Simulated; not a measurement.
Reactions of `C[C](F)(Cl)[GeH3]`.

Program: an electronic-structure code. Geometries: PBE0-D4/def2-TZVP. ΔE: electronic, gas phase. CCSD(T)/CBS is the MP2 limit (def2-TZVPP, def2-QZVPP) plus CCSD(T) − MP2 in def2-TZVPP, frozen cores. This one scheme is used for every species. Elements past krypton have def2 core potentials. For Ge, I outer-core shells are correlated without core-valence functions, which leaves a few kJ/mol of doubt a bond. Scalar relativity is left out up to krypton. Each species was taken in one conformer, which may not be the lowest. Close contacts that the SMILES don't draw, and that count in the energies: Cl···B 2.08 Å in `BC(C)(F)Cl`.

(1) Order these by ΔE at CCSD(T)/CBS, lowest first. (Best estimate.)
A. `C[C](F)(Cl)[GeH3]` + `COCN` → `N[CH2][GeH3]` + `COC(C)(F)Cl`
B. `C[C](F)(Cl)[GeH3]` + `CC(O)=S` → `CC(=S)[O][GeH3]` + `CC(F)Cl`
C. `C[C](F)(Cl)[GeH3]` + `C[BH][AlH2]` → `C[B]([AlH2])[GeH3]` + `CC(F)Cl`
D. `C[C](F)(Cl)[GeH3]` + `F[SiH](F)S` → `F[SiH](F)[S][GeH3]` + `CC(F)Cl`
E. `C[C](F)(Cl)[GeH3]` + `NC=O` → `O=C[NH][GeH3]` + `CC(F)Cl`
F. `C[C](F)(Cl)[GeH3]` + `BC#CC` → `CC#[C][GeH3]` + `BC(C)(F)Cl`
G. `C[C](F)(Cl)[GeH3]` + `N=C=O` → `O=C=[N][GeH3]` + `CC(F)Cl`
H. `C[C](F)(Cl)[GeH3]` + HI → `CC(F)(Cl)I` + GeH₄

Largest T1 diagnostic: 0.018, for `N=C=O`.

## Answers

(1) D (-0.86 eV), G (-0.73 eV), E (-0.48 eV), C (-0.36 eV), B (-0.27 eV), A (-0.14 eV), F (-0.01 eV), H (+0.30 eV).

Wall times of runs on species here (2 to 12 atoms): PBE0-D4/def2-TZVPP single point (21 runs), 0.3 to 17 s each; PBE0-D4/def2-TZVP vibrational analysis (16 runs), 3.6 s to 8.4 min each. They ran on 2 to 4 threads of various AMD EPYC, Arm Neoverse and Intel Xeon processors (where recorded). Some hosts were shared with other jobs. The program was a development build.
